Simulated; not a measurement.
Values are calculated unless marked as measured or tabulated.
The tin ion Sn4+, configuration [Kr] 4d9 5p1 (not the ground configuration).

Level of theory: scalar-relativistic Kohn-Sham, PBE, spin-polarised, spherical densities, finite nucleus; open shells are filled with parallel spins first (spin-orbit coupling, left out, can overturn this in heavy ions); Fermi nuclear charge, rms radius 4.6519 fm (a radial shooting solver on a logarithmic mesh with Libxc functionals).

Energy parts (eV):
part                       energy
total                 -167960.229
kinetic                175360.491
electron-nucleus      -403839.346
Hartree                 64959.003
exchange-correlation    -4440.377

Orbitals (lengths in bohr, moments of r in powers of bohr; <r^-3> diverges for s and p1/2):
\begin{tabular}{lrrrr}
orbital & occ. & eigenvalue (eV) & <r^4> & <r^-3> \\ \hline
1s up & 1 & -29064.42 & 3.406e-06 & - \\
1s down & 1 & -29064.38 & 3.406e-06 & - \\
2s up & 1 & -4431.966 & 0.0005925 & - \\
2s down & 1 & -4431.676 & 0.0005924 & - \\
2p up & 3 & -3984.021 & 0.0004262 & 4696 \\
2p down & 3 & -3983.780 & 0.0004261 & 4696 \\
3s up & 1 & -896.8188 & 0.02643 & - \\
3s down & 1 & -896.6518 & 0.02642 & - \\
3p up & 3 & -750.4367 & 0.02797 & 870.0 \\
3p down & 3 & -750.2448 & 0.02795 & 869.9 \\
3d up & 5 & -525.1439 & 0.02545 & 119.7 \\
3d down & 5 & -524.8663 & 0.02542 & 119.7 \\
4s up & 1 & -184.5839 & 0.8292 & - \\
4s down & 1 & -183.5399 & 0.8270 & - \\
4p up & 3 & -140.0107 & 1.175 & 159.6 \\
4p down & 3 & -138.9375 & 1.170 & 159.9 \\
4d up & 5 & -74.8529 & 2.791 & 15.78 \\
4d down & 4 & -73.6994 & 2.760 & 15.85 \\
5p up & 1 & -39.5351 & 47.27 & 23.53 \\
5p down & 0 & -37.9854 & 46.29 & 23.75 \\
\end{tabular}

The highest occupied level is 5p up at -39.535 eV. The density falls to 0.001 e/bohr^3 at r = 3.41 bohr.

Run time: the calculation behind this took 0.17 s on one thread (processor not recorded).
